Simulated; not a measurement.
Values are calculated unless marked as measured or tabulated.
Ionisation of neutral hassium, [Rn] 5f14 6d6 7s2, to Hs+, [Rn] 5f14 6d5 7s2, under several functionals. Dirac Kohn-Sham, spin-unpolarised, spherical densities, point nucleus; open shells are shared between the two j in proportion to 2j + 1; a radial shooting solver on a logarithmic mesh with Libxc functionals.

| functional | E(Hs) (hartree) | Exc (hartree) | IE (eV) | -e(HOMO) (eV) | <r> HOMO (bohr) | IE error (eV) |
|---|---|---|---|---|---|---|
| LDA (Slater exchange, Perdew-Zunger correlation) | -42943.8737 | -633.5032 | 9.804 | 4.674 | 2.178 | +2.204 |
| Wu-Cohen GGA | -42962.3153 | -652.1087 | 9.600 | 4.485 | 2.178 | +2.000 |
| LDA (Slater exchange, VWN5 correlation) | -42943.8994 | -633.5292 | 9.804 | 4.672 | 2.178 | +2.204 |
| exchange-only PBE | -42957.8788 | -647.6137 | 8.585 | 3.592 | 2.222 | +0.985 |
| PBE | -42964.8830 | -654.6946 | 9.550 | 4.453 | 2.183 | +1.950 |
| LDA (Slater exchange, Perdew-Wang correlation) | -42943.8551 | -633.4843 | 9.802 | 4.671 | 2.178 | +2.202 |
| exchange-only LDA | -42932.0007 | -621.5190 | 8.550 | 3.525 | 2.211 | +0.950 |
| PBEsol | -42955.0080 | -644.7309 | 9.600 | 4.487 | 2.179 | +2.000 |
| BLYP | -42966.6427 | -656.4564 | 9.408 | 4.318 | 2.192 | +1.808 |

NIST Atomic Spectra Database: 7.6 eV (semi-empirical). Closest: exchange-only LDA. The Delta-SCF values span 1.25 eV, the total energies 34.64 hartree. The highest occupied level is 6d5/2. Spin polarisation and multiplet splitting are left out, so open shells lie too high by an amount that depends on their filling. Sharing an open shell by 2j + 1 raises it above the true ground level by a part of the spin-orbit splitting, which enters the differences from NIST.

Beside tabulated values, note that spin-unpolarised runs miss the spin-polarisation part of the exchange energy of open shells.

Cost: 18 timed runs behind this needed 0.22 to 0.24 s of wall time each (median 0.23 s), on one thread of Arm Neoverse V2. The hosts were shared with other jobs, which can slow a run.
